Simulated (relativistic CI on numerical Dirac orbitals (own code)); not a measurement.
## Calculated levels, Bk²⁺

Calculated at this level of theory: Dirac-Coulomb-Breit CI, separate exchange-only KLI orbitals for each configuration, model QED (radiative potential, 1s self-energy scaled to tabulated hydrogen-like ionisation energies), valence Slater integrals scaled by 0.85, P86 correlation energy added to each configuration (own radial code, finite nucleus).

CI space (outside the closed core [Rn]): 5f9, 5f8 7s, 5f8 6d, 5f8 7p, 5f7 7s2, 5f8 8s, 5f8 8p, 5f8 9s. Levels of other configurations are missing.

The lowest level is 5f9 6H°_15/2, with 73 % of that term; Hund's rules for 5f9 give 6H° with J = 15/2, in agreement.

| No. | Configuration | Term | J | E (cm⁻¹) | % | Landé g | jj configuration (%) |
| --- | --- | --- | --- | --- | --- | --- | --- |
| 1 | 5f9 | 6H° | 15/2 | 0.0 | 73 | 1.290 | 5f7/2^3 (58) |
| 2 | 5f9 | 6H° | 13/2 | 6398.3 | 85 | 1.256 | 5f5/2^5 5f7/2^4 (70) |
| 3 | 5f9 | 6F° | 11/2 | 6637.9 | 42 | 1.313 | 5f7/2^3 (51) |
| 4 | 5f9 | 4F° | 9/2 | 6831.4 | 39 | 1.303 | 5f7/2^3 (67) |
| 5 | 5f8(7F) 7s | 8F | 13/2 | 7215.3 | 26 | 1.460 | 5f5/2^5 5f7/2^3 6d3/2 (20) |
| 6 | 5f8(7F) 6d | 8F | 11/2 | 8194.4 | 30 | 1.478 | 5f5/2^5 5f7/2^3 6d3/2 (34) |
| 7 | 5f8(7F) 7s | 8F | 13/2 | 9388.9 | 45 | 1.457 | 5f5/2^5 5f7/2^3 7s (24) |
| 8 | 5f8(7F) 6d | 8G | 15/2 | 9472.1 | 70 | 1.422 | 5f5/2^5 5f7/2^3 6d5/2 (27) |
| 9 | 5f9 | 6H° | 11/2 | 9927.6 | 44 | 1.298 | 5f5/2^5 5f7/2^4 (59) |
| 10 | 5f8(7F) 6d | 8F | 9/2 | 10163.7 | 29 | 1.529 | 5f5/2^5 5f7/2^3 6d3/2 (37) |
| 11 | 5f9 | 6H° | 9/2 | 11083.3 | 53 | 1.154 | 5f5/2^5 5f7/2^4 (63) |
| 12 | 5f8(7F) 7s | 6F | 11/2 | 11688.9 | 41 | 1.424 | 5f5/2^5 5f7/2^3 7s (34) |
| 13 | 5f8(7F) 6d | 8G | 7/2 | 11821.1 | 40 | 1.434 | 5f5/2^4 5f7/2^4 6d3/2 (30) |
| 14 | 5f9 | 6F° | 7/2 | 11985.1 | 52 | 1.238 | 5f5/2^5 5f7/2^4 (73) |
| 15 | 5f9 | 4D° | 3/2 | 12038.6 | 32 | 1.161 | 5f7/2^3 (68) |
| 16 | 5f8(7F) 6d | 8G | 9/2 | 12565.6 | 43 | 1.434 | 5f5/2^5 5f7/2^3 6d3/2 (25) |
| 17 | 5f9 | 6H° | 7/2 | 12677.4 | 49 | 0.997 | 5f5/2^4 5f7/2^5 (41) |
| 18 | 5f8(7F) 6d | 8G | 5/2 | 12711.3 | 32 | 1.495 | 5f5/2^5 5f7/2^3 6d3/2 (27) |
| 19 | 5f8(7F) 6d | 8G | 11/2 | 13174.0 | 32 | 1.474 | 5f5/2^5 5f7/2^3 6d3/2 (23) |
| 20 | 5f8(7F) 7s | 8F | 9/2 | 13609.1 | 46 | 1.546 | 5f7/2^2 7s (25) |
| 21 | 5f9 | 6H° | 5/2 | 13704.4 | 44 | 0.664 | 5f5/2^4 5f7/2^5 (35) |
| 22 | 5f8(7F) 7s | 8F | 7/2 | 13929.6 | 20 | 1.502 | 5f5/2^5 5f7/2^3 6d3/2 (19) |
| 23 | 5f9 | 2K° | 15/2 | 13972.2 | 26 | 1.090 | 5f5/2^5 5f7/2^4 (48) |
| 24 | 5f8(7F) 7s | 8F | 11/2 | 14047.4 | 48 | 1.493 | 5f5/2^5 5f7/2^3 7s (37) |
| 25 | 5f8(7F) 6d | 8G | 3/2 | 14157.5 | 55 | 1.181 | 5f5/2^4 5f7/2^4 6d3/2 (31) |
| 26 | 5f9 | 6F° | 5/2 | 14464.5 | 54 | 1.084 | 5f5/2^5 5f7/2^4 (57) |
| 27 | 5f8(7F) 6d | 8G | 1/2 | 14749.8 | 61 | -0.366 | 5f5/2^4 5f7/2^4 6d3/2 (32) |
| 28 | 5f8(7F) 6d | 8G | 5/2 | 15077.7 | 34 | 1.480 | 5f5/2^5 5f7/2^3 6d3/2 (25) |
| 29 | 5f9 | 6F° | 1/2 | 15097.5 | 58 | -0.296 | 5f5/2^5 5f7/2^4 (72) |
| 30 | 5f8(7F) 6d | 8F | 13/2 | 15679.6 | 52 | 1.468 | 5f5/2^5 5f7/2^3 6d5/2 (30) |
| 31 | 5f8(7F) 6d | 8F | 3/2 | 15772.8 | 25 | 1.738 | 5f5/2^4 5f7/2^4 6d3/2 (19) |
| 32 | 5f8(7F) 6d | 8D | 7/2 | 15888.6 | 32 | 1.604 | 5f5/2^5 5f7/2^3 6d3/2 (18) |
| 33 | 5f8(7F) 6d | 8H | 17/2 | 15957.1 | 75 | 1.377 | 5f5/2^5 5f7/2^3 6d5/2 (40) |
| 34 | 5f8(7F) 6d | 8F | 1/2 | 16310.0 | 35 | 3.022 | 5f5/2^5 5f7/2^3 6d3/2 (18) |
| 35 | 5f8(7F) 6d | 8H | 11/2 | 16399.1 | 21 | 1.335 | 5f7/2^2 6d3/2 (29) |
| 36 | 5f8(7F) 7s | 6F | 9/2 | 16470.2 | 50 | 1.435 | 5f5/2^5 5f7/2^3 7s (32) |
| 37 | 5f8(7F) 7s | 8F | 5/2 | 17214.0 | 39 | 1.775 | 5f5/2^4 5f7/2^4 7s (22) |
| 38 | 5f8(7F) 6d | 8H | 15/2 | 17542.1 | 43 | 1.337 | 5f5/2^5 5f7/2^3 6d5/2 (24) |
| 39 | 5f8(7F) 7s | 6F | 7/2 | 17549.3 | 37 | 1.420 | 5f5/2^5 5f7/2^3 7s (32) |
| 40 | 5f8(7F) 7s | 6F | 9/2 | 17652.4 | 20 | 1.440 | 5f5/2^5 5f7/2^3 6d3/2 (24) |
| 41 | 5f9 | 4K° | 17/2 | 18116.5 | 46 | 1.105 | 5f5/2^5 5f7/2^4 (98) |
| 42 | 5f8(7F) 6d | 8H | 13/2 | 18341.1 | 51 | 1.330 | 5f5/2^5 5f7/2^3 6d3/2 (23) |
| 43 | 5f8(7F) 6d | 8D | 3/2 | 18716.8 | 37 | 2.264 | 5f5/2^4 5f7/2^4 7s (14) |
| 44 | 5f9 | 4M° | 21/2 | 18789.7 | 78 | 1.120 | 5f5/2^5 5f7/2^4 (84) |
| 45 | 5f8(7F) 6d | 8F | 11/2 | 18918.2 | 32 | 1.431 | 5f5/2^5 5f7/2^3 6d5/2 (26) |

Energies count from the lowest computed level; ° marks odd parity. Percentages are summed over parent terms; the parents shown are those of the largest component, closed shells are left out there. Filled j subshells are mostly left out of the jj labels.

The mean weight of the leading LS term, summed over parents, in these 45 levels is 44 %, and that of the leading jj configuration (from the same eigenvectors) 39 %.

Correlation outside the listed configurations is missing or only estimated: errors of thousands of cm⁻¹ between configurations and terms are usual at this charge. Rates and lifetimes follow the computed energies and can be off by large factors. The fine structure of a lone outer electron comes out too small, for d and f at times inverted, and misplaced configurations move strength between like terms.

LS names give the leading component of a level, which can be under half, so a name can repeat, a term be missing and a line seem to break the LS rules.

The calculation behind this took 17 s of wall time on one thread (processor not recorded).
